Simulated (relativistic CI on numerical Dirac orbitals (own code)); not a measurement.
## Line list: Forbidden lines, Cm11+

Method of calculation: Dirac-Coulomb-Breit CI, separate exchange-only KLI orbitals for each configuration, a model potential for QED, unscaled Slater integrals (own radial code, finite nucleus).

Configurations in the expansion (outside the closed core [Xe] 4f14 5d10): 5f³6s²6p², 5f⁵6s², 5f⁴6s²6p, 5f²6s²6p³, 5f³6s6p³, 5f³6s²6p6d, 5f²6s6p⁴, 5f6s²6p³6d, 5f6s²6p³7s, 5f⁴6s²7s, 5f⁴6s²7p, 5f³6s²7s², 5f6s²6p⁴, 6s²6p⁵, 5f6s6p⁵, 5f³6p⁴, 5f²6p⁵, 5f6s²6p³7p, 6s²6p⁴7p, 5f6s6p⁴7p, 5f6s²6p³6f, 6s²6p⁴6f, 5f6s6p⁴6f, 5f6s²6p²7s², 6s²6p³7s², 5f6s6p³7s², 5f6s²6p6d7s², 5f²6s²6p7s², 5f²6s²6d7s². Double excitations out of closed p, d and f shells are left out; levels of such configurations are missing from the list, as are those of other unlisted configurations, and high levels can miss mixing partners.

```
λ vac (nm)                   Lower                   Upper  Type   A (s⁻¹)  log gf
    247.97    5f³6s²6p² ⁴I°9/2 [1]   5f³6s²6p² ⁴F°9/2 [19]    M1  1.97e+01   -6.74
    296.31    5f³6s²6p² ⁴I°9/2 [1]   5f³6s²6p² ⁴G°7/2 [14]    M1  7.33e+00   -7.11
    315.90    5f³6s²6p² ⁴F°3/2 [3]   5f³6s²6p² ²D°3/2 [29]    M1  2.91e+00   -7.76
    338.49   5f³6s²6p² ⁴I°11/2 [2]  5f³6s²6p² ⁴G°11/2 [24]    M1  1.81e+01   -6.43
    348.52   5f³6s²6p² ⁴I°11/2 [2]   5f³6s²6p² ⁴G°9/2 [23]    M1  3.62e+00   -7.18
    366.77   5f³6s²6p² ⁴I°11/2 [2]  5f³6s²6p² ²K°13/2 [20]    M1  1.72e+02   -5.31
    376.70    5f³6s²6p² ⁴F°3/2 [3]   5f³6s²6p² ⁴F°3/2 [21]    M1  5.58e+01   -6.32
    377.57   5f³6s²6p² ⁴I°11/2 [2]   5f³6s²6p² ⁴F°9/2 [19]    M1  8.75e+00   -6.73
    400.34    5f³6s²6p² ⁴F°3/2 [3]   5f³6s²6p² ⁴D°5/2 [18]    M1  6.73e+01   -6.01
    447.07    5f³6s²6p² ⁴I°9/2 [1]    5f³6s²6p² ⁴I°9/2 [5]    M1  6.92e+01   -5.68
    475.80    5f³6s²6p² ⁴I°9/2 [5]  5f³6s²6p² ⁴G°11/2 [24]    M1  1.92e+00   -7.11
    480.04    5f²6s²6p³ ⁴H°7/2 [7]   5f²6s²6p³ ²H°9/2 [30]    M1  3.76e+01   -5.89
    495.86    5f³6s²6p² ⁴I°9/2 [5]   5f³6s²6p² ⁴G°9/2 [23]    M1  4.18e+01   -5.81
    496.95    5f³6s²6p² ⁴G°5/2 [4]   5f³6s²6p² ⁴F°7/2 [22]    M1  6.07e+00   -6.75
    508.15    5f³6s²6p² ⁴G°5/2 [4]   5f³6s²6p² ⁴F°3/2 [21]    M1  1.72e+01   -6.57
    515.09    5f³6s²6p² ⁶P°3/2 [8]   5f³6s²6p² ²D°3/2 [29]    M1  5.40e+01   -6.07
    522.98    5f²6s²6p³ ⁴H°7/2 [7]   5f²6s²6p³ ⁴F°5/2 [27]    M1  7.26e+00   -6.75
    527.07    5f²6s²6p³ ⁴H°7/2 [7]   5f²6s²6p³ ²F°7/2 [26]    M1  4.07e+01   -5.87
    530.00    5f³6s²6p² ⁴G°5/2 [9]   5f³6s²6p² ²D°3/2 [29]    M1  5.89e+00   -7.00
    535.13   5f³6s²6p² ⁴I°13/2 [6]  5f³6s²6p² ⁴G°11/2 [24]    M1  7.79e+00   -6.40
    552.14    5f³6s²6p² ⁴G°5/2 [4]   5f³6s²6p² ⁴D°5/2 [18]    M1  1.78e+01   -6.31
    556.81    5f³6s²6p² ⁴I°9/2 [5]   5f³6s²6p² ⁴F°9/2 [19]    M1  2.91e+01   -5.87
    590.49   5f²6s²6p³ ⁴H°9/2 [11]   5f²6s²6p³ ²H°9/2 [30]    M1  2.75e+01   -5.84
    609.42   5f³6s²6p² ⁴I°13/2 [6]  5f³6s²6p² ²K°13/2 [20]    M1  2.11e+01   -5.78
    625.92   5f²6s²6p³ ⁴H°9/2 [11]  5f²6s²6p³ ²H°11/2 [28]    M1  4.82e+00   -6.47
    663.30   5f²6s²6p³ ⁴H°9/2 [11]   5f²6s²6p³ ²F°7/2 [26]    M1  5.84e+00   -6.51
    699.08    5f³6s²6p² ⁶P°3/2 [8]   5f³6s²6p² ⁴F°3/2 [21]    M1  1.63e+01   -6.32
    704.12    5f³6s²6p² ⁴G°5/2 [9]   5f³6s²6p² ⁴F°7/2 [22]    M1  4.98e+01   -5.53
    722.43    5f³6s²6p² ⁴I°9/2 [1]   5f³6s²6p² ⁴I°11/2 [2]    M1  1.07e+02   -5.00
    726.83    5f³6s²6p² ⁴G°5/2 [9]   5f³6s²6p² ⁴F°3/2 [21]    M1  4.16e+00   -6.88
    755.57  5f²6s²6p³ ⁴I°11/2 [13]  5f²6s²6p³ ²H°11/2 [28]    M1  4.20e+00   -6.36
    781.99    5f³6s²6p² ⁴F°3/2 [3]    5f³6s²6p² ⁴G°5/2 [9]    M1  3.18e+01   -5.76
    816.88    5f³6s²6p² ⁴F°3/2 [3]    5f³6s²6p² ⁶P°3/2 [8]    M1  2.37e+01   -6.02
    820.29    5f³6s²6p² ⁴G°5/2 [9]   5f³6s²6p² ⁴D°5/2 [18]    M1  3.65e+00   -6.66
    860.72    5f³6s²6p² ⁴G°5/2 [4]   5f³6s²6p² ⁴G°7/2 [14]    M1  4.81e+01   -5.37
    921.16   5f³6s²6p² ⁴I°11/2 [2]   5f³6s²6p² ⁴I°13/2 [6]    M1  5.51e+01   -5.01
    972.41    5f²6s²6p³ ⁴H°7/2 [7]   5f²6s²6p³ ⁴G°5/2 [17]    M1  4.77e+00   -6.39
    1008.1   5f²6s²6p³ ⁴F°3/2 [16]   5f²6s²6p³ ⁴F°5/2 [27]    M1  5.68e+00   -6.28
    1138.1   5f³6s²6p² ⁴G°7/2 [14]   5f³6s²6p² ⁴G°9/2 [23]    M1  7.88e+00   -5.82
    1172.9   5f³6s²6p² ⁴I°11/2 [2]    5f³6s²6p² ⁴I°9/2 [5]    M1  3.38e+00   -6.16
    1216.9   5f³6s²6p² ⁴I°13/2 [6]  5f³6s²6p² ⁴I°15/2 [12]    M1  1.41e+01   -5.30
    1332.3   5f²6s²6p³ ⁴H°7/2 [10]   5f²6s²6p³ ⁴G°5/2 [17]    M1  2.91e+00   -6.33
    1456.2    5f³6s²6p² ⁴F°3/2 [3]    5f³6s²6p² ⁴G°5/2 [4]    M1  3.51e+00   -6.17
    1520.0   5f³6s²6p² ⁴G°7/2 [14]   5f³6s²6p² ⁴F°9/2 [19]    M1  4.35e+00   -5.82
    1689.0    5f³6s²6p² ⁴G°5/2 [4]    5f³6s²6p² ⁴G°5/2 [9]    M1  2.38e+00   -6.21
```

Terms are leading LS components. Brackets give the number of a level in order of energy, since labels repeat. The list gives strong lines, with weight on those to low levels, among the lowest 400 of 9928 levels, so that lines to higher ones, which can be the strongest, are missing. Levels whose partners in the same complex of configurations lie outside the list can be far off, and so can their lines. Rates are taken at the computed energies, electric ones in the length gauge.

At this charge transitions that keep the count of f electrons are usually good to a few per cent. Terms inside the open d or f shell come out 10 to 20 % too wide with unscaled integrals. Levels and lines within the n = 5 or 6 shells can be off by up to 10 % or somewhat more, and those that change n by about 2 %, since core polarisation is missing. Levels that differ in their count of f electrons can be misplaced by several ten thousand cm⁻¹, since the correlation energy of f electrons is missing or only estimated; rates across such gaps can be off by orders of magnitude.

LS names give the leading component of a level, which can be under half, so a name can repeat, a term be missing and a line seem to break the LS rules.

The run behind this took 8.3 s of wall time on one thread of AMD EPYC 9R45 (Zen 5). The host was shared, so the time is rough.
